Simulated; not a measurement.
The numbers below are computed, except where a source is named.
Species: He+. Configuration: 2p1 (not the ground configuration).

Code: a radial shooting solver on a logarithmic mesh with Libxc functionals. Model: scalar-relativistic Kohn-Sham, BLYP, spin-polarised, spherical densities, point nucleus; open shells are filled with parallel spins first.

Energy parts (hartree):
| part | energy |
|---|---|
| total | -0.49720 |
| kinetic | 0.49722 |
| electron-nucleus | -0.99710 |
| Hartree | 0.18146 |
| exchange-correlation | -0.17878 |

Orbitals (lengths in bohr, moments of r in powers of bohr; <r^-3> diverges for s and p1/2):
orbital,occ.,eigenvalue (hartree),<r^-3>,<r^2>
1s up,0,-1.70828,-,0.8607
2p up,1,-0.36438,0.3224,7.552

The highest occupied level is 2p up at -9.915 eV. The configuration is held as typed, so some empty levels lie below it. Spin moment in Bohr magnetons: 1.

Timing: the calculation behind this took 0.06 s on one thread (processor not recorded).
